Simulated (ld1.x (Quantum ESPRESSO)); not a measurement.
# Building the TM potential for selenium (Se) (PBE, scalar-relativistic).

| Quantity | Value |
| --- | --- |
| Element | Se |
| Generator | ld1.x (Quantum ESPRESSO) 7.5 |
| Type | norm-conserving Troullier–Martins (Kleinman–Bylander form) |
| Functional | PBE |
| Relativity | scalar-relativistic |
| Frozen core | [Ne] |
| Valence charge | 24 |
| Reference configuration | 3s2 3p6 3d10 4s2 4p4 |
| Partial waves | 3s (bound): rc 0.70 bohr; 3p (bound): rc 0.85 bohr; 3d (bound): rc 0.70 bohr |
| Local potential | all-electron potential smoothed inside 0.55 bohr (lloc = -1) |
| Core correction | none |

Occupied shells without a wave of their own: 4p, 4s. They enter only through the test configuration that unscreens the potential.

All-electron outer shells of the reference configuration (PBE, scalar-relativistic, ld1.x):

```tsv
shell	level (eV)	outermost node (bohr)	outermost maximum (bohr)
2s	-1607.20	0.06	0.17
2p	-1413.61	–	0.13
3s	-213.51	0.24	0.50
3p	-152.98	0.21	0.50
3d	-53.12	–	0.45
4s	-17.29	0.70	1.51
4p	-6.51	0.74	1.82
```

Calculated quality:

```json
{
  "Cutoffs needed": "over 300 Ry and over 300 Ry (the cutoffs (Ry, on a coarse ladder) from which the occupation-weighted sum of valence levels, in a spherical-Bessel basis at the reference potential, stays within 10 and 1 mRy of its value at 400 Ry)",
  "Ghost test": "no extra level below or beside the all-electron valence levels (s, p, d, f tested) (spherical-Bessel basis up to 400 Ry, 20 bohr box)",
  "Largest excitation error": "-640 meV (all-electron minus pseudo) for 3s2 3p6 3d10 4s2 4p1, out of 7 test configurations"
}
```

The potential misses its own reference levels by up to 1.3 eV, so it is not fit for use.

Generation and tests took about 1.4 s on one core of a shared server CPU.
